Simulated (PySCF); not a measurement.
C5H7Cl, SMILES C#C[C@H](CCl)C. Heavy atoms are numbered as in [CH:1]#[C:2][C@@H:3]([CH3:4])[CH2:5][Cl:6]. Hydrogens are named by the atom that carries them.

Geometry optimised at B3LYP-D3(BJ)/def2-SVP. The structure was generated by enumeration; whether it is a known compound was not checked. Other conformers were not sampled.

Level of theory: PBE/def2-TZVP in PySCF.

ESP charges are fitted to the potential on shells at 1.4 to 2.0 van der Waals radii. Atomic charges (e), one atom of each kind:

```
atom      meta-Löwdin  Löwdin  ESP fit    IAO
--------  -----------  ------  -------  -----
C1 (CH)         -0.22   -0.10    -0.41  -0.25
C2              -0.04   -0.09    -0.15  -0.03
C3 (CH)         -0.07     ___     0.55  -0.12
C4 (CH3)        -0.34   -0.28    -0.61  -0.43
C5 (CH2)        -0.16     ___    -0.58  -0.24
Cl6             -0.13     ___    -0.10  -0.11
H on C1          0.17     ___     0.30   0.20
H on C3          0.14    0.17     0.03   0.17
H on C4          0.12    0.13     0.18   0.15
H on C5          0.14     ___     0.23   0.17
```

Q: Fill in the missing entries. (Estimate from the structure and the level; the computed values follow.)

A: 
- C3 (CH), Löwdin: -0.31
- C5 (CH2), Löwdin: -0.45
- Cl6, Löwdin: 0.26
- H on C1, Löwdin: 0.13
- H on C5, Löwdin: 0.13

Computed Mayer and Wiberg (Löwdin basis) orders of the bonds:
```tsv
bond	Mayer	Wiberg
C1–C2	2.63	2.94
C2–C3	1.20	1.22
C3–C4	1.00	1.20
C3–C5	1.00	1.18
C5–Cl6	1.07	1.59
```
